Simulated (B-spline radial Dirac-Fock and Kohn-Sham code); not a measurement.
Electron momentum distribution of Hs⁹⁵⁺: Compton profiles

System: the Hs⁹⁵⁺ ion in the configuration [Ne] 3s2 3p1 (predicted ground configuration).

Input file task.json (cfg lists n, l and occupation; rrms is the nuclear radius in fm):

```json
{"items": [{
  "Z": 108,
  "q": 95,
  "cfg": [[1, 0, 2], [2, 0, 2], [2, 1, 6], [3, 0, 2], [3, 1, 1]],
  "A": 269,
  "rrms": 5.9666,
  "do": ["scatter"],
  "s": [0.0, 0.04, 0.05, 0.06, 0.07, 0.09, 0.11, 0.13, 0.16, 0.19, 0.23, 0.28, 0.35, 0.42, 0.52, 0.63, 0.77, 0.94, 1.14, 1.39, 1.7, 2.07, 2.53],
  "pz": [0, 0.1, 0.2, 0.3, 0.4, 0.5, 0.6, 0.8, 1.0, 1.2, 1.4, 1.6, 1.8, 2.0, 2.5, 3.0, 4.0, 5.0, 7.0, 10.0, 15.0, 20.0, 30.0, 40.0, 60.0, 100.0],
  "hv_scatter": [1000, 5000, 10000, 17479.3, 100000, 200000, 500000, 1000000]
}]}
```

Launch: `python xray_run.py task.json out`

Level of theory: the impulse approximation on Dirac-Fock densities; a radial atomic solver. pz is in atomic units of momentum; subshell profiles are per electron, for a selection of subshells; open shells are spread over both j values by their weights.

| pz | J total | J 1s1/2 | J 3s1/2 | J 3p1/2 | J 3p3/2 |
| --- | --- | --- | --- | --- | --- |
| 5 | 0.2112 | 0.00557 | 0.0334 | 0.0238 | 0.0272 |
| 7 | 0.1962 | 0.00555 | 0.0272 | 0.0233 | 0.0262 |
| 10 | 0.1710 | 0.00550 | 0.0179 | 0.0215 | 0.0230 |
| 15 | 0.1336 | 0.00539 | 0.00730 | 0.0158 | 0.0145 |
| 20 | 0.1081 | 0.00523 | 0.00392 | 0.00932 | 0.00687 |
| 30 | 0.07565 | 0.00483 | 0.00340 | 0.00213 | 0.00172 |
| 40 | 0.05015 | 0.00435 | 0.00189 | 0.000993 | 0.00154 |
| 60 | 0.02153 | 0.00331 | 0.000243 | 0.000824 | 0.000769 |
| 100 | 0.006590 | 0.00171 | 0.000108 | 0.000218 | 8.58e-05 |

Q: What is the peak value J(0), and which subshell contributes most to it?

A: J(0) = 0.2294. The 3s1/2 subshell gives the largest part, 36 %.

Mean momentum ⟨p⟩ by subshell (a.u.): 1s1/2 159, 2s1/2 56.9, 2p1/2 72.4, 2p3/2 50.9, 3s1/2 29.2, 3p1/2 34.3, 3p3/2 28.1.

Values without a named source are computed, but for edge energies of neutral atoms, which are taken from tables.
